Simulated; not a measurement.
Species: Pa. Configuration: [Rn] 5f2 6d1 7s2. All-electron calculation, scalar-relativistic Kohn-Sham, PBE, spin-polarised, spherical densities, finite nucleus; open shells are filled with parallel spins first (spin-orbit coupling, left out, can overturn this in heavy ions); Fermi nuclear charge, rms radius 5.6995 fm. Program: a radial shooting solver on a logarithmic mesh with Libxc functionals.

Normalised radial functions P(r) = r R(r), r in bohr:

```
   r/bohr * 6d down (the largest magnitude, 0.568, reaches the edge; | marks zero)
  0.00275                             *
 0.003227                             *
 0.003787                             *
 0.004444                             *
 0.005215                             *
  0.00612                             *
 0.007182                             *
 0.008428                             *
  0.00989                             *
   0.0117                             *
  0.01373                             *
  0.01611                             *
  0.01891                             |*
  0.02219                             |*
  0.02604                             |*
  0.03056                             | *
  0.03586                             | *
  0.04208                             |  *
  0.04938                             |  *
  0.05795                             |   *
    0.068                             |    *
   0.0798                             |    *
   0.0944                             |    *
   0.1108                             |    *
     0.13                             |  *
   0.1526                             |*
    0.179                           * |
   0.2101                        *    |
   0.2465                      *      |
   0.2893                      *      |
   0.3395                       *     |
   0.3984                           * |
   0.4676                             |  *
   0.5487                             |       *
   0.6439                             |          *
   0.7617                             |           *
   0.8939                             |       *
    1.049                             | *
    1.231                        *    |
    1.445                *            |
    1.695         *                   |
    1.989    *                        |
    2.334  *                          |
     2.74  *                          |
    3.215    *                        |
    3.773       *                     |
    4.427          *                  |
    5.237               *             |
    6.146                   *         |
    7.212                      *      |
    8.464                        *    |
    9.932                          *  |
    11.66                            *|
    13.68                            *|
```

6d down (empty): eigenvalue -1.883 eV, 3 radial nodes at r = 0.157, 0.422, 1.10 bohr, <r> = 3.48 bohr, 90 % of the charge inside 5.59 bohr.

Run time: the run behind this took 0.45 s on one thread of Arm Neoverse N1. The host was shared, so the time is rough.
